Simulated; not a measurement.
Fm IV, configuration [Rn] 5f10 6f1 (not the ground configuration). Calculated with a radial shooting solver on a logarithmic mesh with Libxc functionals: Dirac Kohn-Sham, PBE, spin-unpolarised, spherical densities, point nucleus; open shells fill j = l - 1/2 first.

Spin-orbit splittings of the eigenvalues, e(l+1/2) - e(l-1/2), with zeta = 2 splitting/(2l+1) and mean radii in bohr:

2p: occ. 6; splitting (eV) 5856; zeta (eV) 3904; <r> j=l-1/2 0.03949; <r> j=l+1/2 0.05089
3p: occ. 6; splitting (eV) 1379; zeta (eV) 919.3; <r> j=l-1/2 0.1208; <r> j=l+1/2 0.1412
3d: occ. 10; splitting (eV) 264.4; zeta (eV) 105.7; <r> j=l-1/2 0.1211; <r> j=l+1/2 0.1270
4p: occ. 6; splitting (eV) 374.4; zeta (eV) 249.6; <r> j=l-1/2 0.2759; <r> j=l+1/2 0.3148
4d: occ. 10; splitting (eV) 66.32; zeta (eV) 26.53; <r> j=l-1/2 0.3084; <r> j=l+1/2 0.3195
4f: occ. 14; splitting (eV) 18.42; zeta (eV) 5.263; <r> j=l-1/2 0.3022; <r> j=l+1/2 0.3075
5p: occ. 6; splitting (eV) 97.10; zeta (eV) 64.73; <r> j=l-1/2 0.5838; <r> j=l+1/2 0.6648
5d: occ. 10; splitting (eV) 14.41; zeta (eV) 5.763; <r> j=l-1/2 0.7254; <r> j=l+1/2 0.7527
5f: occ. 10; splitting (eV) 2.191; zeta (eV) 0.6261; <r> j=l-1/2 1.016; <r> j=l+1/2 1.042
6p: occ. 6; splitting (eV) 16.71; zeta (eV) 11.14; <r> j=l-1/2 1.346; <r> j=l+1/2 1.574
6d: occ. 0; splitting (eV) 1.405; zeta (eV) 0.5618; <r> j=l-1/2 2.104; <r> j=l+1/2 2.196
6f: occ. 1; splitting (eV) 0.07575; zeta (eV) 0.02164; <r> j=l-1/2 4.383; <r> j=l+1/2 4.426

Run time: the calculation behind this needed 0.34 s of wall time on one thread (processor not recorded).
